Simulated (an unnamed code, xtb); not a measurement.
One start relaxed at several levels (xtb for GFN2-xTB, else the unnamed code in def2-TZVP; the unnamed code runs unrestricted): Ga(Me)Cl, ligands placed rigidly round Ga1: bent 120, second arrangement.

```xyz
6

Ga    -0.3783     0.1592    -1.4278
C      0.0612    -0.5204     0.6126
H      0.6427     0.2652     1.0922
H      0.6646    -1.4187     0.4984
H     -0.8468    -0.7297     1.1713
Cl    -0.1431     2.2445    -1.9467
```
Charge 0, spin multiplicity 2.

Bonds are judged by distance (1.2 times the sum of covalent radii, 1.32 for bridging hydrogen, 1.5 where pieces are held stiffly; atoms across a flat four-ring of two O, N, S or halogen bridges, and doubly bridged s-block atoms, are not joined).

The multiplicity alone is fixed; the levels may sit in different spatial states.

```json
[
 {"level": "GFN2-xTB", "first stationary point": "minimum", "lowering from it (kcal/mol)": "0.0", "final structure": "same bonds, bent, 114°", "point group": "C1", "Cl–Ga bonds (Å)": "2.163", "C–Ga bonds (Å)": "2.193", "C–H bonds (Å)": "1.086 to 1.089", "lowest mode (cm⁻¹)": "42", "rough cost (core-s, shared machine)": "-"},
 {"level": "PBE", "first stationary point": "minimum", "lowering from it (kcal/mol)": "0.0", "final structure": "same bonds, bent, 115°", "point group": "Cs", "Cl–Ga bonds (Å)": "2.207", "C–Ga bonds (Å)": "2.027", "C–H bonds (Å)": "1.095 to 1.099", "lowest mode (cm⁻¹)": "54", "rough cost (core-s, shared machine)": "200"},
 {"level": "PBE0", "first stationary point": "minimum", "lowering from it (kcal/mol)": "0.0", "final structure": "same bonds, bent, 115°", "point group": "Cs", "Cl–Ga bonds (Å)": "[?]", "C–Ga bonds (Å)": "[?]", "C–H bonds (Å)": "[?]", "lowest mode (cm⁻¹)": "56", "rough cost (core-s, shared machine)": "200"}
]
```

Problem. Estimate the withheld PBE0 entries.

Solution. 
- PBE0, Cl–Ga bonds (Å): 2.184
- PBE0, C–Ga bonds (Å): 2.002
- PBE0, C–H bonds (Å): 1.088 to 1.092

GFN2-xTB: This xTB method has no spin polarisation; the multiplicity only sets the occupations.
PBE, PBE0: At the end point <S²> = 0.75.
